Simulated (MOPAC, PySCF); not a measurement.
Sc4O6, neutral singlet in the gas phase. The multiplicity was assumed; other spin states weren't computed.

Cartesian coordinates (Å):
```xyz
10

Sc     1.1485     1.1440     1.1394
Sc     1.1395    -1.1459    -1.1466
Sc    -1.1466     1.1440    -1.1414
Sc    -1.1413    -1.1420     1.1486
O      2.1448    -0.0018    -0.0067
O      0.0018     2.1448    -0.0018
O      0.0067     0.0018     2.1448
O     -2.1448     0.0018     0.0067
O     -0.0018    -2.1448     0.0018
O     -0.0067    -0.0018    -2.1448
```
Charge 0, multiplicity 1.

All levels are single points at this geometry (B3LYP-D3(BJ)/def2-SVP); Pople sets use spherical d functions. Orbital energies aren't observables, and empty levels follow the basis.

PBE-D3(BJ)/def2-SVP in PySCF gives gap (eV) = 3.07.

Q: Estimate the gap (eV) from each of these levels: B3LYP-D3(BJ)/def2-SVP in PySCF; ωB97X-D3(BJ)/def2-SVP in PySCF; B3LYP/6-31G* (LANL2DZ on Sc) in PySCF; PBE/6-31G* (LANL2DZ on Sc) in PySCF; HF/6-31G* (LANL2DZ on Sc) in PySCF; PM6 in MOPAC; PM7 in MOPAC.

A: 
```
level                                  gap (eV)
-------------------------------------  --------
B3LYP-D3(BJ)/def2-SVP in PySCF             4.72
ωB97X-D3(BJ)/def2-SVP in PySCF             9.39
B3LYP/6-31G* (LANL2DZ on Sc) in PySCF      4.69
PBE/6-31G* (LANL2DZ on Sc) in PySCF        3.06
HF/6-31G* (LANL2DZ on Sc) in PySCF        10.56
PM6 in MOPAC                               8.03
PM7 in MOPAC                              11.30
```
